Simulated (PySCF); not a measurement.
AgF, charge -1, doublet, geometry from GFN2-xTB (such geometries of metal compounds can be far from the true shape) (the multiplicity is a formal guess) (core potentials on Ag).

Input for PySCF:
```python
from pyscf import gto, scf, dft, solvent

mol = gto.M(
    atom='''
Ag   -0.000000   -0.000000   -0.381617
F     0.000000    0.000000    1.992888
''',
    basis='def2-svpd',
    ecp={'Ag': 'def2-svpd'},
    charge=-1,
    spin=1,
    verbose=4,
)

mf = dft.UKS(mol)
mf.xc = 'pbe'
mf = mf.PCM()
mf.with_solvent.method = 'IEF-PCM'
mf.with_solvent.eps = 4.7113
mf.with_solvent.r_probe = 0.5
mf.kernel()
```

**Question.** What does this run give for the Mulliken (on the basis functions themselves) charges in atom order, <S^2>, total energy?

**Answer.** 
```yaml
Mulliken (on the basis functions themselves) charges in atom order: Ag1 -0.22, F2 -0.78
"<S^2>": 0.752
total_energy: -246.7552 Eh
```

These values belong to the state on which the SCF converged, which isn't shown to be the lowest.
